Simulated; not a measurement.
All-electron atom: Fm II in [Rn] 5f11.5 6d0.5 7s1 (fractional occupations, a model configuration).

All-electron calculation, Dirac Kohn-Sham, PBE, spin-unpolarised, spherical densities, finite nucleus; open shells fill j = l - 1/2 first; Fermi nuclear charge, rms radius 5.89 fm (estimated from 0.836 A^(1/3) + 0.57 fm). Program: a radial shooting solver on a logarithmic mesh with Libxc functionals.

Energy parts (hartree):
| part | energy |
|---|---|
| total | -34880.8822 |
| kinetic | 44890.9853 |
| electron-nucleus | -92038.7303 |
| Hartree | 12827.4675 |
| exchange-correlation | -560.6048 |

Orbitals (lengths in bohr, moments of r in powers of bohr):
1s1/2: occ. 2; eigenvalue (hartree) -5223.763; <r^2> 0.0002052
2s1/2: occ. 2; eigenvalue (hartree) -1008.204; <r^2> 0.002977
2p1/2: occ. 2; eigenvalue (hartree) -976.6017; <r^2> 0.002004
2p3/2: occ. 4; eigenvalue (hartree) -761.7600; <r^2> 0.003160
3s1/2: occ. 2; eigenvalue (hartree) -261.2848; <r^2> 0.01934
3p1/2: occ. 2; eigenvalue (hartree) -246.4739; <r^2> 0.01719
3p3/2: occ. 4; eigenvalue (hartree) -195.9013; <r^2> 0.02321
3d3/2: occ. 4; eigenvalue (hartree) -172.5473; <r^2> 0.01722
3d5/2: occ. 6; eigenvalue (hartree) -162.8293; <r^2> 0.01880
4s1/2: occ. 2; eigenvalue (hartree) -69.86770; <r^2> 0.08818
4p1/2: occ. 2; eigenvalue (hartree) -62.94596; <r^2> 0.08689
4p3/2: occ. 4; eigenvalue (hartree) -49.21788; <r^2> 0.1125
4d3/2: occ. 4; eigenvalue (hartree) -38.27687; <r^2> 0.1096
4d5/2: occ. 6; eigenvalue (hartree) -35.83928; <r^2> 0.1173
4f5/2: occ. 6; eigenvalue (hartree) -21.42244; <r^2> 0.1061
4f7/2: occ. 8; eigenvalue (hartree) -20.74543; <r^2> 0.1097
5s1/2: occ. 2; eigenvalue (hartree) -16.26635; <r^2> 0.3604
5p1/2: occ. 2; eigenvalue (hartree) -13.40035; <r^2> 0.3836
5p3/2: occ. 4; eigenvalue (hartree) -9.84669; <r^2> 0.4976
5d3/2: occ. 4; eigenvalue (hartree) -5.64633; <r^2> 0.6014
5d5/2: occ. 6; eigenvalue (hartree) -5.12033; <r^2> 0.6484
6s1/2: occ. 2; eigenvalue (hartree) -2.50261; <r^2> 1.752
6p1/2: occ. 2; eigenvalue (hartree) -1.64693; <r^2> 2.186
6p3/2: occ. 4; eigenvalue (hartree) -1.09799; <r^2> 3.160
5f5/2: occ. 6; eigenvalue (hartree) -0.54426; <r^2> 1.437
5f7/2: occ. 5.5; eigenvalue (hartree) -0.47052; <r^2> 1.562
7s1/2: occ. 1; eigenvalue (hartree) -0.36695; <r^2> 13.27
6d3/2: occ. 0.5; eigenvalue (hartree) -0.26839; <r^2> 9.245
6d5/2: occ. 0; eigenvalue (hartree) -0.24319; <r^2> 10.69

The highest occupied level is 6d3/2 at -7.303 eV. The electron density at the nucleus is 1.218e+07 e/bohr^3. The density falls to 0.001 e/bohr^3 at r = 4.45 bohr. Summed over all electrons, <r^2> = 69.23 bohr^2, which gives a Langevin (diamagnetic) susceptibility term of -54.8 x 10^-6 cm^3/mol.

Run time: the run behind this took 0.21 s on one thread (processor not recorded).
